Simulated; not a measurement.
Species: Fr2+. Configuration: [Hg] 6p4.75 7p0.25 (fractional occupations, a model configuration). Method: Dirac Kohn-Sham, LDA (Slater exchange, Perdew-Wang correlation), spin-unpolarised, spherical densities, point nucleus; open shells fill j = l - 1/2 first; computed with a radial shooting solver on a logarithmic mesh with Libxc functionals.

Radial electron density D(r) = 4 pi r^2 rho(r):

```
   r/bohr * D(r) (the largest magnitude, 166, reaches the edge; | marks zero)
0.0006798 |  *
0.0009436 |    *
  0.00131 |       *
 0.001804 |           *
 0.002504 |                 *
 0.003449 |                        *
 0.004787 |                                *
 0.006646 |                                       *
 0.009152 |                                          *
   0.0127 |                                         *
  0.01764 |                                      *
  0.02429 |                                       *
  0.03372 |                                                *
   0.0468 |                                                      *
  0.06446 |                                               *
  0.08948 |                                            *
   0.1232 |                                                    *
   0.1711 |                                         *
   0.2375 |                              *
    0.327 |                                    *
   0.4539 |                      *
   0.6302 |           *
   0.8678 |        *
    1.205 |    *
    1.672 | *
    2.303 |*
    3.197 *
    4.403 *
    6.112 *
    8.484 *
    11.68 *
```

D(r) has 4 maxima, at r = 0.00976, 0.0457, 0.126, 0.319 bohr, and minima at 0.0196, 0.0806, 0.228 bohr, inside which lie 2.05, 10.96, 30.15 electrons.

The run behind this needed 0.26 s of wall time on one thread (processor not recorded).
